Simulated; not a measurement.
`F[CH2][AlH][O][SiH3]` + `BN[SiH2]C` → `BN([SiH3])[SiH2]C` + `[OH][AlH][CH2]F`  (ligand exchange at the Si–O bond)

Computed with an electronic-structure code on PBE0-D4/def2-TZVP structures; ΔE is electronic, products minus reactants. CBS: MP2 limit from def2 TZ/QZ plus the TZ coupled-cluster correction, frozen cores. This one scheme is used for every species. Each species was taken in one conformer, which may not be the lowest.

`F[CH2][AlH][O][SiH3]`:

```xyz
11

F     0.426    1.376    1.552
C    -0.775    0.706    1.804
Al   -1.173   -0.581    0.355
O    -0.083   -0.697   -0.920
Si    1.264   -0.330   -1.760
H    -0.686    0.217    2.783
H    -1.563    1.462    1.918
H    -2.463   -1.491    0.356
H     1.254    1.103   -2.159
H     2.477   -0.597   -0.943
H     1.321   -1.167   -2.987
```

`BN[SiH2]C`:

Z-matrix (Å, degrees):
```
Si
N 1 1.750
C 1 1.864 2 111.8
H 1 1.489 2 108.3 3 -120.2
H 1 1.483 2 106.7 3 121.6
B 2 1.397 1 126.8 3 -107.1
H 2 1.011 1 116.6 3 72.0
H 3 1.093 1 110.5 2 -178.9
H 3 1.092 1 110.8 2 61.1
H 3 1.093 1 111.1 2 -59.1
H 6 1.199 2 119.8 1 179.0
H 6 1.198 2 119.0 1 -0.9
```

`BN([SiH3])[SiH2]C`:

Z-matrix (Å, degrees):
```
Si
N 1 1.749
H 1 1.487 2 109.5
H 1 1.486 2 110.4 3 118.7
H 1 1.482 2 108.9 3 -120.4
Si 2 1.761 1 119.8 3 -53.0
B 2 1.407 1 122.2 3 126.5
C 6 1.860 2 111.3 1 109.1
H 6 1.490 2 106.2 1 -11.0
H 6 1.485 2 109.1 1 -128.2
H 7 1.203 2 119.2 1 179.6
H 7 1.199 2 120.6 1 -0.5
H 8 1.093 6 110.8 2 -59.2
H 8 1.092 6 110.5 2 60.9
H 8 1.093 6 110.6 2 -179.3
```

`[OH][AlH][CH2]F`:

Z-matrix (Å, degrees):
```
C
Al 1 1.975
F 1 1.401 2 110.2
H 1 1.097 2 112.4 3 -120.2
H 1 1.097 2 112.4 3 120.2
O 2 1.696 1 114.3 3 179.8
H 2 1.582 1 124.2 3 -0.1
H 6 0.955 2 124.3 1 180.0
```

```json
{"level": "MP2/def2-TZVPP", "ΔE (kcal/mol)": "15.0"}
{"level": "SCS-MP2/def2-QZVPP", "ΔE (kcal/mol)": "16.1"}
```

(1) What does CCSD(T)/CBS give? (An estimate is asked.)

Largest T1 diagnostic among the species: 0.012.

## Answers

(1) Computed: +15.2 kcal/mol. The listed levels differ from it by -0.2, 0.9 kcal/mol.

In def2-TZVPP, CCSD(T) changes the Hartree–Fock value by −5.2 kcal/mol (the triples alone add −0.8 kcal/mol) and MP2 changes it by −5.7 kcal/mol. The D4 term adds −1.9 kcal/mol with B3LYP and −1.0 kcal/mol with PBE0; it sums over pairs of atoms, weighted by their polarisabilities, and B3LYP, whose exchange is more repulsive, gets the larger term.

B3LYP here is the variant with VWN-RPA as its local correlation; programs differ in this.

CCSD(T)/CBS has its own doubt, a few kJ/mol and more with outer-core shells, so smaller differences from it don't rank the levels.

Wall times of runs on species here (8 to 15 atoms): PBE0-D4/def2-TZVPP single point (4 runs), 2.9 to 5 s each on 2 to 4 threads, plus one NVIDIA H100 GPU for one of the runs; CCSD(T)/def2-QZVPP single point, 17 s on one NVIDIA H100 GPU, with 2 threads; CCSD(T)/def2-TZVPP single point (4 runs), 3.9 s to 3 min each on 2 to 4 threads, plus one NVIDIA H100 GPU for 2 of the runs; PBE0-D4/def2-TZVP vibrational analysis (3 runs), 90 s to 3.8 min each on 2 threads, plus one NVIDIA H100 GPU for one of the runs. They ran on AMD EPYC 7R13 or Arm Neoverse V1 (where recorded). Some hosts and some GPUs were shared, so the times are rough. The program was a development build.
